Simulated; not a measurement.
Reactions of C4H8O (`OCC1CC1`).

Calculated with an electronic-structure code (gas phase, PBE0-D4/def2-TZVP geometries, no zero-point term in ΔE). CBS: MP2 limit from def2 TZ/QZ plus the TZ coupled-cluster correction, frozen cores. This one scheme is used for every species. Functionals use def2-TZVPP. Triplets are unrestricted, without spin–orbit coupling. Each species was taken in one conformer, which may not be the lowest.

| reaction | PBE0-D4 (kJ/mol) | B2PLYP (kJ/mol) | CCSD(T)/CBS(def2) (kJ/mol) |
| --- | --- | --- | --- |
| `OCC1CC1` + NH₃ → `NCC1CC1` + H₂O | -8 | -5 | -11 |
| `OCC1CC1` → `[CH2]` (triplet) + `OC1CC1` | 438 | 431 | 443 |
| `OCC1CC1` → `C=CCCO` | -4 | -20 | -21 |
| `OCC1CC1` + `BF` → `OCBF` + `C1CC1` | -29 | -27 | -23 |

Largest T1 diagnostic: 0.013, for `BF`.

Wall-clock times of runs on species here: CCSD(T)/def2-TZVPP single point (10 runs), 0.3 s to 4.1 min each. They ran on 2 to 4 threads of various AMD EPYC, Arm Neoverse and Intel Xeon processors (where recorded), plus one NVIDIA H100 GPU for one of the runs. Some shared hosts and GPUs; development build.
